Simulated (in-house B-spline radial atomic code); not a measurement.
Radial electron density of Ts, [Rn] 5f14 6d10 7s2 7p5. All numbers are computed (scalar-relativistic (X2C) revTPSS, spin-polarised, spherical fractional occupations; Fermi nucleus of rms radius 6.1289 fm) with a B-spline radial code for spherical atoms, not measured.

One-electron X2C: radii and densities carry no picture-change correction, so inner-shell <1/r> comes out high (for 1s by about 2 % at Z = 33, 5 % at 54, 10 % at 75, 30 % at 118) and <r> low.

Columns: r (bohr), 4πr²n(r) (electrons per bohr), bar.

```
0.000171    37.54 #######
0.000216    47.68 ########
0.000273    59.34 ##########
0.000344    72.49 #############
0.000435    87.63 ###############
0.000549    104.5 ##################
0.000693      123 ######################
0.000875      143 #########################
 0.00111    164.1 #############################
  0.0014    184.6 ################################
 0.00176    203.1 ####################################
 0.00223    218.5 ######################################
 0.00281    227.6 ########################################
 0.00355    228.7 ########################################
 0.00448    220.4 #######################################
 0.00566    203.1 ####################################
 0.00715    181.1 ################################
 0.00902    162.2 ############################
  0.0114    156.5 ###########################
  0.0144      172 ##############################
  0.0182    206.2 ####################################
  0.0229    240.6 ##########################################
   0.029      251 ############################################
  0.0366    226.9 ########################################
  0.0462    195.9 ##################################
  0.0584    201.6 ###################################
  0.0737    239.3 ##########################################
   0.093      244 ###########################################
   0.118    194.4 ##################################
   0.148    171.5 ##############################
   0.187    194.8 ##################################
   0.237    173.5 ##############################
   0.299    106.7 ###################
   0.377    82.87 ###############
   0.476    85.71 ###############
   0.602    65.72 ############
    0.76    41.93 #######
   0.959    28.84 #####
    1.21    19.23 ###
    1.53     11.4 ##
    1.93    6.619 #
    2.44     3.83 #
    3.08    2.035 
    3.89   0.8602 
    4.91   0.2553 
     6.2  0.05065 
    7.83 0.006025 
    9.89 0.0003789
```

On this grid the curve has 5 maxima, near 0.00355, 0.029, 0.093, 0.187, 0.476 bohr.

The 7s down radial function P(r) = rR(r), positive near the nucleus:

```
r (bohr)         P
0.000171    0.0586
0.000273   0.07349
0.000435   0.08885
0.000693    0.1042
 0.00111    0.1181
 0.00176    0.1265
 0.00281    0.1235
 0.00448   0.09932
 0.00715   0.04387
  0.0114  -0.04217
  0.0182   -0.1236
   0.029   -0.1116
  0.0462     0.055
  0.0737    0.1798
   0.118  -0.07618
   0.187   -0.2036
   0.299    0.2861
   0.476  -0.04555
    0.76   -0.4268
    1.21     0.528
    1.93    0.8276
    3.08    0.3122
    4.91   0.03571
```

Run time: the calculation behind this needed 0.39 s on one thread (processor not recorded).
